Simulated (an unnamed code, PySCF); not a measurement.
H₆Ge₂Mg, singlet, at a GFN2-xTB geometry (such geometries of metal compounds can be far from the true shape), with bond 8-6 at 2.4 times its length. Base run: CASSCF(4,3)/STO-3G (PySCF).

The PySCF input:
```python
from pyscf import gto, scf, mcscf
import numpy

mol = gto.Mole()
mol.atom = '''
    Mg   -0.474289    0.636515   -0.538061
    Ge    1.831936    0.143717   -1.236919
    H     2.016717   -1.380029   -1.279481
    H     2.795073    0.470410   -2.365671
    H     2.813424    0.393230   -0.084577
    Ge   -1.716549   -0.298527    1.367828
    H    -1.565378   -1.826462    1.349937
    H     0.124194    0.236141    4.511357
    H    -3.111185   -0.265680    1.969788
'''
mol.basis = 'sto-3g'
mol.charge = 0
mol.spin = 0
mol.verbose = 4
mol.build()

mf = scf.RHF(mol)
mf.kernel()
mc = mcscf.CASSCF(mf, 3, 4)
mc.fix_spin_(ss=0.0)
mc.kernel()
occ = numpy.linalg.eigvalsh(mc.fcisolver.make_rdm1(mc.ci, mc.ncas, mc.nelecas))[::-1]
ss = mc.fcisolver.spin_square(mc.ci, mc.ncas, mc.nelecas)[0]
print('natural occupations', occ.round(4), ' <S^2>', round(ss, 4))
```

Programs used: unnamed code, PySCF; a row that names a program was run with it.

Variants of this job, named by their change:

```json
[
 {"change": "base", "ΔE vs base (kcal/mol)": "0.000", "natural occupations": "2.00 1.13 0.87", "<S^2> of the state": "0.00"},
 {"change": "code = unnamed; correction = SC-NEVPT2, all electrons", "ΔE vs base (kcal/mol)": "-61.56", "natural occupations": "-", "<S^2> of the state": "-"},
 {"change": "orbitals = fixed (CASCI); correction = SC-NEVPT2", "ΔE vs base (kcal/mol)": "-61.16", "natural occupations": "2.00 1.14 0.86", "<S^2> of the state": "0.00"},
 {"change": "state_average = 2 states", "ΔE vs base (kcal/mol)": "[?]", "natural occupations": "-", "<S^2> of the state": "-"},
 {"change": "active space = 4 electrons, 4 orbitals", "ΔE vs base (kcal/mol)": "-4.03", "natural occupations": "1.99 1.13 0.87 0.01", "<S^2> of the state": "0.00"},
 {"change": "code = unnamed", "ΔE vs base (kcal/mol)": "0.006", "natural occupations": "-", "<S^2> of the state": "-"},
 {"change": "fix_spin_ = off", "ΔE vs base (kcal/mol)": "0.000", "natural occupations": "2.00 1.13 0.87", "<S^2> of the state": "0.00"},
 {"change": "active space = 2 electrons, 2 orbitals", "ΔE vs base (kcal/mol)": "0.009", "natural occupations": "1.13 0.87", "<S^2> of the state": "0.00"},
 {"change": "orbitals = fixed (CASCI)", "ΔE vs base (kcal/mol)": "[?]", "natural occupations": "2.00 1.14 0.86", "<S^2> of the state": "0.00"},
 {"change": "correction = SC-NEVPT2", "ΔE vs base (kcal/mol)": "-61.52", "natural occupations": "2.00 1.13 0.87", "<S^2> of the state": "0.00"},
 {"change": "active space = 6 electrons, 5 orbitals", "ΔE vs base (kcal/mol)": "[?]", "natural occupations": "[?]", "<S^2> of the state": "0.00"}
]
```

### Question
Complete the blanks.

### Answer

- state_average = 2 states, ΔE vs base (kcal/mol): 1.29
- orbitals = fixed (CASCI), ΔE vs base (kcal/mol): 3.75
- active space = 6 electrons, 5 orbitals, ΔE vs base (kcal/mol): -10.95
- active space = 6 electrons, 5 orbitals, natural occupations: 2.00 1.97 1.13 0.87 0.03

Active orbitals are taken around the Fermi level unless the row says otherwise; CASSCF can end in different local minima, and two programs can end on different orbitals. State-averaged rows give the lowest state.

The unnamed code warned in this series: the state or the total is in doubt.
